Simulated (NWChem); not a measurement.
Molecule: AlH5O; SMILES of its parts O.[AlH3]

```xyz
7

Al     0.0000     0.7927     0.0092
H      0.0032     1.2240     1.5440
H      1.3707     0.9124    -0.8179
H     -1.3740     0.9122    -0.8123
O      0.0000    -1.2649     0.0887
H      0.7811    -1.6173    -0.3711
H     -0.7812    -1.6170    -0.3709
```
Atoms are numbered in this order, from 1.

Geometry: optimised at B3LYP/6-31G* (spherical d).

Q: List the 4 lowest vertical singlet excitations and the 4 lowest triplet ones from B3LYP/6-31+G* (spherical d), TDA (NWChem).

A: 
```json
[
 {"state": "S1", "energy (eV)": "5.18", "oscillator strength": "0.008", "leading excitation (squared amplitude)": "HOMO → LUMO (0.99)"},
 {"state": "S2", "energy (eV)": "5.28", "oscillator strength": "0.009", "leading excitation (squared amplitude)": "HOMO−1 → LUMO (0.99)"},
 {"state": "S3", "energy (eV)": "7.11", "oscillator strength": "0.041", "leading excitation (squared amplitude)": "HOMO → LUMO+1 (0.98)"},
 {"state": "S4", "energy (eV)": "7.26", "oscillator strength": "0.043", "leading excitation (squared amplitude)": "HOMO−1 → LUMO+1 (0.99)"},
 {"state": "T1", "energy (eV)": "5.02", "oscillator strength": "spin-forbidden", "leading excitation (squared amplitude)": "HOMO → LUMO (0.97)"},
 {"state": "T2", "energy (eV)": "5.12", "oscillator strength": "spin-forbidden", "leading excitation (squared amplitude)": "HOMO−1 → LUMO (0.98)"},
 {"state": "T3", "energy (eV)": "6.84", "oscillator strength": "spin-forbidden", "leading excitation (squared amplitude)": "HOMO → LUMO+1 (0.84)"},
 {"state": "T4", "energy (eV)": "6.93", "oscillator strength": "spin-forbidden", "leading excitation (squared amplitude)": "HOMO−1 → LUMO+1 (0.88)"}
]
```
